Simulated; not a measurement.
(1) Predict a relaxed structure of cis-Cu(acnac)2 (C10H16CuN2O2), charge 0, doublet, at PBE-D4/def2-SVP.

Results:

(1) 
```xyz
31

Cu    0.001   -0.004    0.010
O    -1.280   -0.054    1.508
C    -2.540   -0.265    1.450
C    -3.254   -0.239    2.787
C    -3.281   -0.512    0.275
C    -2.718   -0.564   -1.024
C    -3.636   -0.839   -2.200
N    -1.427   -0.382   -1.267
H    -4.342   -0.417    2.697
H    -2.811   -1.006    3.454
H    -3.082    0.742    3.276
H    -4.361   -0.677    0.371
H    -4.685   -0.988   -1.884
H    -3.305   -1.747   -2.746
H    -3.608    0.006   -2.919
H    -1.195   -0.455   -2.265
O     1.333    0.331    1.425
C     2.588    0.531    1.282
C     3.348    0.761    2.574
C     3.285    0.552    0.056
C     2.679    0.348   -1.208
C     3.554    0.391   -2.445
N     1.382    0.117   -1.365
H     4.425    0.952    2.410
H     2.900    1.619    3.116
H     3.229   -0.124    3.232
H     4.367    0.738    0.081
H     4.606    0.628   -2.204
H     3.180    1.154   -3.159
H     3.531   -0.589   -2.968
H     1.115   -0.007   -2.349
```
The metal has 4 neighbours: O 1.97 Å, N 1.95 Å, O 1.97 Å, N 1.95 Å. This is one stationary point.

The relaxation made no stability test and no search for a lower SCF solution. No other spin state of charge 0 was run.

The PBE-D4/def2-SVP relaxation behind this (31 atoms in its input) took 20 s of wall time on one NVIDIA H100 GPU, with 2 threads of AMD EPYC 7R13. Launch command: `dft run in.yaml --threads 2 --pin off --events-out ev --progress --plain --max-ram 32768MiB --backend cuda --devices 0, --max-vram 18GiB`. The host and GPU were shared, and the program was a development build.
